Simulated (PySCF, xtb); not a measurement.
C2H4ClFOSi, SMILES Cl[Si@H](F)C(C)=O.

GFN2-xTB run with xtb at its own geometry gives an orbital gap of 2.86 eV and a dipole moment of 1.14 D.

Geometry optimised at B3LYP-D3(BJ)/def2-SVP. The structure was generated by enumeration; whether it is a known compound was not checked. The values are those of a single conformer.

**Question.** What does PBE/def2-TZVP (PySCF) give? (Estimate from the structure and the level; the computed values follow.)

**Answer.** gap 3.00 eV (levels -5.92 and -2.92 eV), dipole 1.32 D.
